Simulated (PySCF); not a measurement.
Consider `CC(C)Sc1ccccc1` (C9H12S). Numbering: `[CH3:1][CH:2]([CH3:3])[S:4][c:5]1[cH:6][cH:7][cH:8][cH:9][cH:10]1`

These are calculated values, ωB97X-D3(BJ)/ma-def2-SVP in PySCF (grid level 2) at geometries from PBE0-D3(BJ)/def2-SVP. Zero-point and thermal terms (298.15 K, 1 bar) come from unscaled GFN2-xTB harmonic frequencies, with soft modes damped to free rotors in the entropy. These were taken at the GFN2-xTB minima.

What are the vertical and the adiabatic ionisation energy for forming the radical cation?

8.63 eV vertical and 7.92 eV adiabatic, the latter with zero-point energy.

Where does the unpaired spin of the relaxed radical cation sit?

S4 (sulfide sulfur) 0.56, C8 (aromatic carbon) 0.28, C10 (aromatic carbon) 0.18, C6 (aromatic carbon) 0.14 (intrinsic atomic orbital populations).

What oxidation potential follows in DMF (IEF-PCM), on the absolute scale?

In the gas phase ΔG of oxidation is 7.886 eV, and solvation is -17.9 kJ/mol for the parent and -196.6 kJ/mol for the product, so the absolute potential is 6.03 V. The solvent is electrostatics only, on gas-phase structures; the absolute scale refers to an electron at rest in vacuum.

How far is −ε(HOMO) from the vertical value by ΔSCF?

−ε(HOMO) = 8.97 eV, which is 0.35 eV above the ΔSCF value.

Known limits: ma-def2-SVP is a small basis, whose errors can reach tens of kJ/mol.

Differences come from unrounded values, so a last digit can differ from that of the printed terms.

Timing: the PySCF run behind this (22 atoms in its input) needed 10 min of wall time on one thread of Arm Neoverse V1, with a peak memory of 1.5 GiB. The host was shared, so the time is rough.
